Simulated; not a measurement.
All-electron atom: Po III in [Hg] 6p2.

Method: scalar-relativistic Kohn-Sham, SCAN, spin-unpolarised, spherical densities, finite nucleus; meta-GGA in the generalised Kohn-Sham scheme; Fermi nuclear charge, rms radius 5.5628 fm; computed with a radial shooting solver on a logarithmic mesh with Libxc functionals.

Energy parts (eV):
| part | energy |
|---|---|
| total | -603762.82 |
| kinetic | 686800.20 |
| electron-nucleus | -1509059.35 |
| Hartree | 229483.33 |
| exchange-correlation | -10987.00 |

Orbitals (lengths in bohr, moments of r in powers of bohr):
orbital  occ.  eigenvalue (eV)   <1/r>       <r^4>
1s          2        -93337.96   105.2   3.138e-07
2s          2        -16892.98   24.75  0.00004476
2p          6        -14412.70   21.54  0.00003779
3s          2        -4128.046   9.174    0.001595
3p          6        -3418.250   8.246    0.001804
3d         10        -2713.700   7.714    0.001391
4s          2        -981.4070   3.956     0.03420
4p          6        -747.8747   3.548     0.04613
4d         10        -483.0123   3.194     0.06125
4f         14        -193.4269   2.814     0.09166
5s          2        -193.3204   1.685      0.7730
5p          6        -126.9935   1.452       1.335
5d         10         -52.2380   1.124       4.013
6s          2         -34.3220  0.6496       28.14
6p          2         -21.3172  0.5113       69.75

The highest occupied level is 6p at -21.317 eV. For comparison, the ionisation energy in NIST's Atomic Spectra Database is 27 eV (semi-empirical). In exact Kohn-Sham theory the highest level is minus the ionisation energy, but local and semilocal functionals leave it too shallow, through self-interaction and a potential that decays too fast; potentials with the right tail come closer. The electron density at the nucleus is 3.486e+06 e/bohr^3 (large components only).

Beside tabulated values, note that spin-unpolarised runs miss the spin-polarisation part of the exchange energy of open shells, and scalar-relativistic runs lack spin-orbit coupling.

Time and hardware: the run behind this needed 0.11 s of wall time on one thread (processor not recorded).
